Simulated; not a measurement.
Reactions of BClFH4NSi, SMILES `N[SiH](Cl)BF`.

Isolated molecules relaxed with PBE0-D4/def2-TZVP; ΔE leaves out vibrations. CBS: MP2 limit from def2 TZ/QZ plus the TZ coupled-cluster correction, frozen cores. This one scheme is used for every species, atoms too. No spin–orbit coupling; open shells (•) take unrestricted orbitals. Spin–orbit coupling would lower the free atoms: a little for B, Cl, F, Si. Bonds to Br, Ge are less sure, by a few kJ/mol each and by 10 to 20 or more in all where they break to atoms, as the def2 sets lack core-valence functions. Scalar relativity is left out up to krypton. One conformer a species, not always the lowest. Close contacts that the SMILES don't draw, and that count in the energies: Cl···B 2.18 Å in `B[SiH](N)Cl`.

| reaction | MP2/CBS(def2) (eV) | HF/CBS(def2) (eV) |
| --- | --- | --- |
| `N[SiH](Cl)BF` + CH₄ → `C[SiH](N)BF` + HCl | 1.32 | 1.37 |
| `N[SiH](Cl)BF` + HBr → `N[SiH](Cl)Br` + `BF` | -1.45 | -1.39 |
| `N[SiH](Cl)BF` + `[NH2][GeH2][OH]` → `[NH2][GeH2][O][SiH](N)Cl` + `BF` | -1.86 | -1.91 |
| `N[SiH](Cl)BF` + `N[SiH](F)S` → `N[Si@H](F)S[Si@@H](N)Cl` + `BF` | -1.13 | -0.93 |
| `N[SiH](Cl)BF` → B• + Cl• + F• + 4 H• + N• + Si• | 33.80 | 24.35 |
| `N[SiH](Cl)BF` + H₂O → `N[SiH](Cl)BO` + H–F | -0.09 | 0.06 |
| `N[SiH](Cl)BF` → `NBF` + `[SiH]Cl` | 1.12 | 0.82 |
| `N[SiH](Cl)BF` + H₂ → `B[SiH](N)Cl` + H–F | 1.23 | 1.64 |
| `N[SiH](Cl)BF` + H₂ → `FB[SiH2]Cl` + NH₃ | 0.54 | 0.31 |
| `N[SiH](Cl)BF` + H₂O → `N[SiH](O)Cl` + `BF` | -1.51 | -1.67 |

(1) Give the CCSD(T)/CBS values in the same order. (Estimate.)

Largest T1 diagnostic: 0.014, for B•.

Results:

(1) The calculation gave: 1.27, -1.31, -1.78, -0.99, 33.03, -0.07, 0.98, 1.26, 0.46, -1.43 eV.

Wall-clock times of runs on species here (2 to 13 atoms): PBE0-D4/def2-TZVP vibrational analysis (17 runs), 0.15 s to 4.6 min each on 2 to 4 threads; PBE0-D4/def2-TZVP relaxation (21 runs), 0.15 s to 2.6 min each on 2 to 4 threads, plus one NVIDIA H100 GPU for 2 of the runs. They ran on various AMD EPYC and Arm Neoverse processors (where recorded). Some hosts and some GPUs were shared with other jobs. The program was a development build.
